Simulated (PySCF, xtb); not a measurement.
Si(F)2(H)(NCO) (CHF₂NOSi), SMILES O=C=N[SiH](F)F.

GFN2-xTB in xtb 6.7.1 at its own geometry gives an orbital gap of 6.17 eV and a dipole moment of 2.18 D.

Geometry optimised at B3LYP-D3(BJ)/def2-SVP. The values are those of a single conformer.

### Question
What does PySCF with PBE/def2-TZVP give? (Estimate from the structure and the level; the computed values follow.)

### Answer
gap 6.89 eV (levels -8.12 and -1.23 eV), dipole 1.35 D.
